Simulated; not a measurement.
## Redistribution: C2H2FI + C2H2F3I → C2HFI2 + C2H3F3

Species: C2H2FI `F/C=C/I`, singlet; C2H2F3I (1,1,1-trifluoro-2-iodoethane) `FC(F)(F)CI`, singlet; C2HFI2 `F/C(I)=C\I`, singlet; C2H3F3 (1,1,1-trifluoroethane) `CC(F)(F)F`, singlet. The partners trade H for I; both sit on C, so the bond types are kept.

Shapes, held fixed at every level: PBE0-D4/def2-TZVP. Programs: an electronic-structure code. The zero-point and thermal change to 298 K, harmonic and unscaled (PBE0-D4/def2-TZVP), is -0.7 kJ/mol.

(1) Estimate ΔH(298 K) of this reaction.

Results:

(1) The highest level, CCSD(T)/def2-TZVPP, gives ΔH(298 K) = -15.4 kJ/mol; the levels span -23.6 to -5.1. The column of differences is taken from that level and isn't an error. No measured value is set beside it here. For atoms past krypton def2 sets carry core potentials with scalar relativity. Outer-core shells of I are correlated in most correlated rows, in sets that cover them unevenly. Core time is wall time times threads, on shared x86 and Arm servers, and rough.

```tsv
level	kind	ΔH(298 K) (kJ/mol)	less CCSD(T)/def2-TZVPP	core time (sum over the molecules)
HF/def2-SVP	Hartree–Fock	-5.1	+10.3	–
r2SCAN-D4/def2-TZVPP	meta-GGA	-23.6	-8.2	46 s
BHLYP-D4/def2-TZVPP	global hybrid	-15.5	-0.1	36 s
r2SCAN0-D4/def2-TZVPP	global hybrid	-19.8	-4.4	47 s
wB97X-V/def2-TZVPP	range-separated hybrid	-15.2	+0.2	72 s
MP2/def2-SVP	perturbation theory	-21.3	-5.9	–
CCSD(T)/def2-TZVPP	coupled cluster or CI	-15.4	0.0	23 min
```

Timing: 28 timed runs behind this (inputs of 6 to 8 atoms) took 1.5 s to 4.8 min of wall time each (median 7.3 s), on 2 to 4 threads of Arm Neoverse V2 (where recorded), plus one NVIDIA H100 GPU for one of the runs. Some hosts and some GPUs were shared, so the times are rough. The program was a development build.
